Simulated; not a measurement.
The same path of CH6BF2N (11 atoms, charge 0, multiplicity 1) was run twice with different band settings. Lost on the way: B1–C2, N8–H11. Made: C2–H11.

The calculation used RKS BLYP-D4/def2-SVP.

Relaxed end points:

```xyz
11
Properties=species:S:1:pos:R:3
B -0.069 -0.283 0.434
C 0.091 0.397 1.881
H -0.802 0.261 2.529
H 0.977 0.026 2.442
H 0.230 1.492 1.759
F 1.065 -0.266 -0.379
F -1.233 0.038 -0.267
N -0.282 -1.989 0.692
H -0.394 -2.452 -0.223
H 0.535 -2.405 1.165
H -1.121 -2.185 1.258
```

```xyz
11
Properties=species:S:1:pos:R:3
B 0.253 -0.872 -0.373
C -0.297 0.315 2.554
H -0.499 0.698 3.572
H 0.768 0.475 2.297
H -0.929 0.846 1.819
F 1.522 -0.458 -0.208
F -0.646 0.028 -0.809
N -0.119 -2.200 -0.101
H -1.076 -2.534 -0.206
H 0.542 -2.896 0.241
H -0.521 -0.767 2.508
```

Common settings: spring 5.0 eV/Å²; optimiser quadratic models (default); start path through a guess of the saddle point; force threshold 0.05 eV/Å; iteration limit 60; end points relaxed.

| run | movable images | climbing image |
| --- | --- | --- |
| 1 | 9 | yes |
| 2 | 1 | no |

Problem. What does each run give, and how far can it be trusted?

Solution. Run 1: converged after 31 iterations, highest image 1.765 eV above the first end. Neighbouring images differ by up to 1.8 eV, so the band resolves the path poorly. A vibrational analysis at the climbing image gives one clearly imaginary mode, 1387i cm⁻¹: a first-order saddle point.
Run 2: converged after 16 iterations, highest image 0.115 eV above the first end. No image climbed, so the highest image needn't sit at the top of the path. A band with more images between the same ends climbed to 1.77 eV, so this one has probably stepped over the top. So few images can step over the top or miss a turn of the path.
The orbitals stay closed-shell, which can raise the energy where a bond breaks towards radicals; this wasn't checked here.

Wall times: BLYP-D4/def2-SVP relaxation (2 runs, 11 atoms), 25 to 34 s each; BLYP-D4/def2-SVP vibrational analysis, 68 s; BLYP-D4/def2-SVP path search (2 runs, 11 atoms), 32 s to 7.9 min each. They ran on 2 threads of Arm Neoverse V1. Launch command: `dft run input.yaml --threads 2 --pin off --max-ram 3072MiB --backend cpu --events-out ev --progress --plain --runs-dir out`. Each time covers all that its run computed. The hosts were shared with other jobs. The program was a development build.
